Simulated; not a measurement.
Consider the ligand exchange at the Si–N bond: `[SiH3]C1=CN1[SiH3]` + `CC[TeH]` → `CC[Te][SiH3]` + `[SiH3]C1=CN1`.

Computed with an electronic-structure code on PBE0-D4/def2-TZVP structures; ΔE is electronic, products minus reactants. CCSD(T)/CBS adds triple-zeta CCSD(T) − MP2 to the extrapolated MP2 energy (def2 sets, frozen cores). DFT in def2-TZVPP. B3LYP here is the variant with VWN-RPA as its local correlation; programs differ in this. Elements past krypton have def2 core potentials. For Te outer-core shells are correlated without core-valence functions, which leaves a few kJ/mol of doubt a bond. Each species was taken in one conformer, which may not be the lowest.

`[SiH3]C1=CN1[SiH3]`:

Cartesian coordinates in Å:
```
Si 1.676 -1.102 0.895
C 0.053 -0.898 0.091
C -1.052 -1.090 -0.531
N -1.192 0.119 0.204
Si -1.053 1.688 -0.553
H 1.501 -1.134 2.369
H 2.275 -2.370 0.413
H 2.548 0.046 0.540
H -1.679 -1.694 -1.167
H -0.588 2.651 0.476
H -0.090 1.689 -1.697
H -2.398 2.097 -1.039
```

`CC[TeH]`:

Cartesian coordinates in Å:
```
C -0.713 0.356 -0.864
C 0.436 0.154 0.101
Te -0.069 -1.377 1.535
H -0.940 -0.558 -1.418
H -0.463 1.131 -1.594
H -1.623 0.671 -0.347
H 0.654 1.060 0.663
H 1.339 -0.173 -0.413
H 1.378 -1.265 2.337
```

`CC[Te][SiH3]`:

Z-matrix (Å, degrees):
```
C
C 1 1.513
H 1 1.092 2 111.6
H 1 1.094 2 110.2 3 -119.6
H 1 1.092 2 111.6 3 120.8
Te 2 2.166 1 110.5 3 -60.4
H 2 1.089 1 111.7 3 -179.2
H 2 1.089 1 111.7 3 58.3
Si 6 2.482 2 94.4 1 179.4
H 9 1.485 6 106.8 2 -179.9
H 9 1.487 6 111.3 2 60.5
H 9 1.487 6 111.2 2 -60.3
```

`[SiH3]C1=CN1`:

```xyz
9

Si   -0.364   -0.479    1.360
C     0.028    0.003   -0.360
C     0.204   -0.074   -1.625
N     0.144    1.315   -1.191
H     0.738   -0.038    2.253
H    -0.507   -1.954    1.424
H    -1.623    0.184    1.783
H     0.275   -0.616   -2.552
H     1.104    1.659   -1.094
```

```tsv
level	ΔE (kJ/mol)	difference from CCSD(T)/CBS
PBE-D4	-39.4	-3.9
r2SCAN-D4	-34.3	1.2
PBE	-40.5	-5.0
r2SCAN	-34.8	0.7
B3LYP	-29.5	6.0
SCS-MP2/def2-TZVPP	-29.4	6.1
HF/def2-QZVPP	-27.4	8.1
MP2/def2-QZVPP	-34.7	0.8
HF/CBS(def2)	-27.2	8.3
CCSD/CBS(def2)	-36.0	-0.5
CCSD(T)/CBS	-35.5	0
```

Largest T1 diagnostic among the species: 0.014.

CCSD(T)/CBS has its own doubt, a few kJ/mol and more with outer-core shells, so smaller differences from it don't rank the levels.

Wall times of runs on species here (9 to 12 atoms): PBE-D4/def2-TZVPP single point (4 runs), 2.9 to 4.7 s each; PBE0-D4/def2-TZVPP single point (4 runs), 3 to 6 s each; r2SCAN-D4/def2-TZVPP single point (4 runs), 5 to 9 s each; PBE0-D4/def2-TZVP relaxation (4 runs), 19 to 45 s each; PBE0-D4/def2-TZVP vibrational analysis (3 runs), 2 to 5.2 min each; CCSD(T)/def2-TZVPP single point (4 runs), 73 s to 7.5 min each. They ran on 2 to 4 threads of Arm Neoverse V1 or Arm Neoverse V2 (where recorded). Some hosts were shared, so the times are rough. The program was a development build.
